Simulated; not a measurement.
The numbers below are computed, except where a source is named.
Initial-state core-level shifts of the mendelevium ion Md+ when its valence configuration changes from [Rn] 5f13 7s1. Code: a radial shooting solver on a logarithmic mesh with Libxc functionals. Model: scalar-relativistic Kohn-Sham, PBE, spin-polarised, spherical densities, point nucleus; open shells are filled with parallel spins first (spin-orbit coupling, left out, can overturn this in heavy ions). Shifts are changes of the shell-averaged eigenvalues in eV (positive: less bound).

valence	2p	4d	5s	6p
5f14	+6.064	+6.288	+6.288	+4.098
5f12 6d1 7s1	-5.807	-6.085	-6.024	-3.153
5f13 6d0.5 7s0.5	+0.406	+0.400	+0.405	+0.424
5f12 6d0.5 7s1.5	-6.484	-6.751	-6.693	-3.825
5f13 7p1	-1.843	-1.835	-1.839	-1.864
5f11 6d2 7s1	-11.749	-12.341	-12.159	-5.974
5f12 7s2	-7.169	-7.423	-7.368	-4.494
5f13 6d1	+0.770	+0.759	+0.769	+0.809
5f12 6d0.5 7s1 7p0.5	-7.318	-7.585	-7.528	-4.641

Time and hardware: 10 timed runs behind this took 0.38 to 0.5 s of wall time each (median 0.42 s), on one thread (processor not recorded).
